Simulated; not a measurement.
Values are calculated unless marked as measured or tabulated.
All-electron atom: the holmium ion Ho2+ in [Xe] 4f11. Level of theory: scalar-relativistic Kohn-Sham, TASK exchange with Perdew-Wang LDA correlation, spin-polarised, spherical densities, finite nucleus; open shells are filled with parallel spins first (spin-orbit coupling, left out, can overturn this in heavy ions); meta-GGA in the generalised Kohn-Sham scheme; Fermi nuclear charge, rms radius 5.2022 fm (a radial shooting solver on a logarithmic mesh with Libxc functionals).

Local quantities along the radius. ELF = 1/(1 + alpha^2) is the electron localisation function; alpha = (tau - tau_W)/tau_unif compares the Pauli kinetic energy density with that of the uniform gas (summed over spins); s = |grad rho|/(2 (3 pi^2)^(1/3) rho^(4/3)) is the reduced gradient. tau is taken from the large components.

| r (bohr) | ELF | alpha | s |
|---|---|---|---|
| 0.002194 | 0.999 | 0.02863 | 0.6233 |
| 0.002997 | 0.999 | 0.03351 | 0.5813 |
| 0.004062 | 0.998 | 0.04169 | 0.5617 |
| 0.005549 | 0.997 | 0.05680 | 0.5624 |
| 0.007521 | 0.993 | 0.08535 | 0.5836 |
| 0.01027 | 0.978 | 0.1485 | 0.6276 |
| 0.01392 | 0.920 | 0.2954 | 0.6869 |
| 0.01887 | 0.702 | 0.6508 | 0.7247 |
| 0.02578 | 0.383 | 1.270 | 0.6229 |
| 0.03494 | 0.363 | 1.325 | 0.3730 |
| 0.04774 | 0.622 | 0.7799 | 0.2835 |
| 0.06469 | 0.743 | 0.5886 | 0.3862 |
| 0.08768 | 0.545 | 0.9136 | 0.4920 |
| 0.1198 | 0.345 | 1.378 | 0.3176 |
| 0.1623 | 0.627 | 0.7714 | 0.2330 |
| 0.2218 | 0.709 | 0.6411 | 0.4588 |
| 0.3006 | 0.279 | 1.607 | 0.5260 |
| 0.4073 | 0.480 | 1.040 | 0.1571 |
| 0.5565 | 0.714 | 0.6330 | 0.3616 |
| 0.7542 | 0.474 | 1.053 | 0.5891 |
| 1.03 | 0.352 | 1.358 | 0.5252 |
| 1.396 | 0.580 | 0.8507 | 0.6116 |
| 1.908 | 0.521 | 0.9590 | 1.121 |
| 2.586 | 0.141 | 2.473 | 2.456 |
| 3.504 | 0.004 | 14.93 | 6.051 |
| 4.787 | 0.000 | 136.1 | 16.20 |
| 6.488 | 0.000 | 996.7 | 50.21 |

On this mesh the ELF has minima near r = 0.030, 0.12, 0.35, 0.88 bohr, which separate the shells, and maxima near 0.065 (0.74), 0.19 (0.73), 0.56 (0.71), 1.6 (0.60).

Self-consistent cycle (total energy in hartree, residual of the potential): 1: -12598.77277, 1e+01; 2: -12610.86199, 5e+00; 3: -12613.37905, 2e+00; 4: -12612.94516, 2e+00; 5: -12613.90984, 2e-01; 6: -12613.91765, 9e-02; 7: -12613.91949, 3e-02; 8: -12613.91963, 1e-03; 9: -12613.91962, 2e-03; 10: -12613.91961, 4e-03; 11: -12613.91959, 6e-04; 12: -12613.91960, 5e-04; 13: -12613.91960, 4e-05; 14: -12613.91960, 6e-06.

Timing: the run behind this took 0.31 s on one thread of Intel Xeon Platinum 8375C. The host was shared, so the time is rough.
